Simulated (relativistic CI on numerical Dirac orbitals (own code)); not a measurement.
## What each ingredient does to the levels of Cn XLIX

Base calculation: Dirac-Coulomb-Breit CI, KLI orbitals optimised for each configuration, QED by a radiative potential, unscaled Slater integrals.

CI space (outside the closed core [Kr] 4d10): 4f14 5s2 5p2, 4f14 5s2 5p 5d, 4f14 5s 5p3, 4f14 5s2 5d2, 4f14 5p4, 4f14 5s2 5p 5f, 4f14 5s 5p2 5d, 4f14 5s2 5p 5g, 4f14 5s2 5f2, 4f14 5s 5p2 5f, 4f14 5p2 5d2, 4f12 5s2 5p4, 4f14 5s2 5d 5f, 4f14 5s 5p2 5g, 4f14 5s2 5p 6s, 4f14 5s 5p 5d2. Levels of other configurations are missing.

Variants: (1) P86 correlation estimate; (2) Breit term removed. Shifts of the energy above 4f14 5s2 5p2 3P_0, in eV, for the lowest level and the first level of each name with at least 55 % of one term (blank where a level changes its place among those of its configuration and J or its character, or is not in the variant):

| Level | Base | Δ(1) | Δ(2) |
| --- | --- | --- | --- |
| 4f14 5s2 5p2 3P_0 | 0.000 | 0.000 | 0.000 |
| 4f14 5s2 5p2 3P_1 | 266.312 | 0.000 | +2.769 |
| 4f14 5s2 5p2 1D_2 | 269.879 | +0.001 | +2.798 |
| 4f14 5s2 5p 5d 3F°_2 | 436.322 | +0.253 | +3.255 |
| 4f14 5s2 5p2 3P_2 | 539.183 | +0.003 | +5.519 |
| 4f14 5s2 5p2 1S_0 | 547.497 | +0.003 | +5.489 |
| 4f14 5s 5p3 3D°_3 | 649.164 | +0.204 | +3.816 |
| 4f14 5s 5p3 3P°_0 | 653.364 | +0.205 | +3.741 |
| 4f14 5s 5p3 1D°_2 | 662.716 | +0.205 | +3.844 |
| 4f14 5s2 5p 5f 3G_3 | 695.951 | +0.349 | +4.429 |
| 4f14 5s2 5p 5d 3P°_0 | 717.992 | +0.253 | +5.951 |
| 4f14 5s2 5p 5d 3P°_1 | 718.433 | +0.253 | +6.006 |
| 4f14 5s2 5p 5d 3F°_4 | 752.989 | +0.254 | +6.683 |
| 4f14 5s2 5p 5d 3D°_3 | 769.593 | +0.254 | +6.639 |

At this charge energies of transitions that change n are usually good to better than 1 %, and those within a shell (Δn = 0) to a few per cent.

Ionisation energy from the two ground configurations alone: base 2298.57 eV; P86 correlation estimate 2299.86 eV; Breit term removed 2303.63 eV.

LS names give the leading component of a level, which can be under half, so a name can repeat, a term be missing and a line seem to break the LS rules.

Run times: 3 timed runs behind this needed 1.2 to 1.5 s of wall time each, on one thread (processor not recorded).
